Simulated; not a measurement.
Starting geometry of a relaxation: [Na(OH)]+ (intended: bonds Na1–O2, O2–H3), all coordinates scaled by 0.88.

```xyz
3

Na    -0.9038    -0.6208    -0.7391
O      0.2468    -0.0070     0.1887
H      0.6570     0.6279     0.5504
```
Charge +1, spin multiplicity 2.

### Question
What does the optimisation end at, by PBE/def2-TZVP, unrestricted?

### Answer
After 11 energy evaluations the energy has fallen by 68.1 kcal/mol and the intended bonds are there. The end point (Cs): minimum.

Final geometry:
```xyz
3

Na    -1.2482    -0.8823    -1.0226
O      0.3540     0.1002     0.2789
H      0.8942     0.7822     0.7437
```

At the end point <S²> = 0.75. Bonds are judged by distance (1.2 times the sum of covalent radii, 1.32 for bridging hydrogen, 1.5 where pieces are held stiffly; atoms across a flat four-ring of two O, N, S or halogen bridges, and doubly bridged s-block atoms, are not joined).
